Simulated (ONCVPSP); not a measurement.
revPBE ONCV dataset for silver, non-relativistic all-electron reference.

```json
{"Element": "Ag", "Generator": "ONCVPSP 4.0.1", "Type": "optimised norm-conserving Vanderbilt (ONCV)", "Functional": "revPBE", "Relativity": "non-relativistic", "Frozen core": "[Kr]", "Valence charge": "11", "Reference configuration": "4d10 5s1", "Partial waves": "5s: rc 2.90 bohr, ncon 3, nbas 6, qcut 2.5 1/bohr, 1 projector; p scattering state at 0.21 Ha: rc 2.95 bohr, ncon 4, nbas 8, qcut 2.7 1/bohr, 2 projectors, debl 0.6 Ha; 4d: rc 1.85 bohr, ncon 5, nbas 10, qcut 9.5 1/bohr, 2 projectors, debl 0.4 Ha", "Local potential": "polynomial inside 1.60 bohr (lpopt 5, dvloc0 2 Ha)", "Core correction": "Teter function, fcfact 1.75, rcfact 1.1"}
```

In the p channel the program set the typed energies aside and used 0.050, 0.650 Ha.

All-electron outer shells of the reference configuration (revPBE, non-relativistic, ld1.x):

```tsv
shell	level (eV)	outermost node (bohr)	outermost maximum (bohr)
4p	-56.64	0.45	0.89
4d	-7.85	0.43	1.03
5s	-3.87	1.15	2.62
```

Results:

| Quantity | Value |
| --- | --- |
| Cutoffs needed | 29 Ha and 34 Ha (the cutoffs (Ha) at which the residual kinetic energy of the hardest occupied pseudo-wave falls to 1 and 0.1 mHa per electron) |
| Ghost test | ghosts flagged at negative energy: s at -16.4 eV; GHOST(+) flagged for p at 63.2 eV; a true bound ghost makes a file unfit for plane-wave use |
| Configuration tests | 3 of 4 tests not solved or not reliable |
| rms error of d²Exc/dni dnj | 5.07 mHa without and 3.97 mHa with the model core |

Generation and tests took about 4 s on one core of a shared server CPU.
